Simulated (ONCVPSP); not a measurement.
## Pt (Z = 78) ONCV: all-electron and pseudo phase curves

ONCVPSP 4.0.1 input, shortened (lines: element, Z, core and valence counts, functional; n l f; lmax; l rc ep ncon nbas qcut; lloc lpopt rc5 dvloc0; l nproj debl; icmod fcfact rcfact), LDA (Perdew-Wang 92), scalar-relativistic:

```
  Pt 78.00   10    5  -001012      upf
    1    0    2.00
    2    0    2.00
    2    1    6.00
    3    0    2.00
    3    1    6.00
    3    2   10.00
    4    0    2.00
    4    1    6.00
    4    2   10.00
    4    3   14.00
    5    0    2.00
    5    1    6.00
    5    2    9.00
    6    0    0.75
    6    1    0.25
    2
    0    1.50    0.00    3    7    9.70
    1    1.55    0.00    4    9   10.80
    2    1.50    0.00    4    8    6.20
    2    5    1.50    0.00
    0    2    2.50
    1    2    2.60
    2    0    1.60
    2    0.35    0.70
```

The phase is arctan(r·R′/R) of the radial function R(r), unwrapped; energies in Ha, scanned from -5 to 5 Ha. A pole is an energy at which the radial function vanishes at the test radius. The pseudo phase is shifted by a multiple of π to meet the all-electron one at the reference energy, and phase errors are pseudo minus all-electron; the curves can meet again beyond the range given. Levels narrower than the energy grid can be missing from the lists of poles.

| channel | radius (bohr) | reference energy (Ha) | poles, all-electron | poles, pseudo | unbroken range about the reference energy with phases within 0.05 rad | phase error 1 Ha above the reference energy (rad) |
| --- | --- | --- | --- | --- | --- | --- |
| s | 1.52 | -0.23 | -3.19 | -3.19 | the whole range | -0.000 |
| p | 1.58 | -0.05 | -1.22 | -1.22 | the whole range | -0.000 |
| d | 1.52 | -0.25 | 2.00 | 1.96 | below 4.6 | -0.001 |

Phases in the p channel:

```tsv
E (Ha)	all-electron	pseudo
-4.96	1.207	1.207
-4.48	1.145	1.145
-4.00	1.040	1.040
-3.52	0.824	0.824
-3.04	0.235	0.235
-2.56	-0.806	-0.806
-2.08	-1.291	-1.291
-1.60	-1.483	-1.483
-1.12	-1.588	-1.588
-0.64	-1.662	-1.662
-0.16	-1.724	-1.724
0.32	-1.786	-1.786
0.80	-1.856	-1.856
1.28	-1.948	-1.948
1.76	-2.082	-2.082
2.24	-2.309	-2.310
2.72	-2.730	-2.733
3.20	-3.370	-3.376
3.68	-3.892	-3.897
4.16	-4.176	-4.181
4.64	-4.333	-4.337
```

The ONCVPSP run behind this took 2.7 s of wall time on one thread (processor not recorded).
